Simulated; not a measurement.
Values are calculated unless marked as measured or tabulated.
Dispersion coefficients C6 (hartree bohr^6) between ground-configuration atoms and ions, from the Casimir-Polder integral (3/pi) of alpha_A(iw) alpha_B(iw). Level of theory: non-relativistic Kohn-Sham, LB94 model potential, spin-unpolarised, spherical densities, point nucleus (a radial shooting solver on a logarithmic mesh with Libxc functionals). Response by self-consistent Sternheimer equations with the Hartree and adiabatic LDA kernel. For heavy and open-shell atoms this level of theory can miss by tens of per cent.

| C6 | Te | Cl | Ar | Pd | Co+ | Rh+ | C3+ | P+ |
|---|---|---|---|---|---|---|---|---|
| Te | 397.3 |  |  |  |  |  |  |  |
| Cl | 191.2 | 94.43 |  |  |  |  |  |  |
| Ar | 158.3 | 79.18 | 66.93 |  |  |  |  |  |
| Pd | 231.6 | 113.9 | 95.75 | 139.0 |  |  |  |  |
| Co+ | 94.73 | 47.32 | 40.21 | 58.03 | 24.67 |  |  |  |
| Rh+ | 159.9 | 80.35 | 68.39 | 98.17 | 41.73 | 70.78 |  |  |
| C3+ | 28.24 | 13.40 | 11.02 | 16.28 | 6.597 | 11.10 | 2.023 |  |
| P+ | 169.7 | 82.64 | 68.73 | 99.55 | 40.91 | 69.31 | 11.98 | 72.97 |

Static polarisabilities (bohr^3): Te ([Kr] 4d10 5s2 5p4) 37.01, Cl ([Ne] 3s2 3p5) 14.94, Ar ([Ar]) 11.44, Pd ([Kr] 4d10) 19.77, Co+ ([Ar] 3d8) 7.127, Rh+ ([Kr] 4d8) 11.49, C3+ ([He] 2s1) 2.901, P+ ([Ne] 3s2 3p2) 14.29. The combination rule 2 Ca Cb / ((alpha_b/alpha_a) Ca + (alpha_a/alpha_b) Cb) gives 57.84 for Co+-Pd, against 58.03 from the integral.

Timing: 8 timed runs behind this took 0.1 to 0.9 s of wall time each (median 0.37 s), on one thread (processor not recorded).
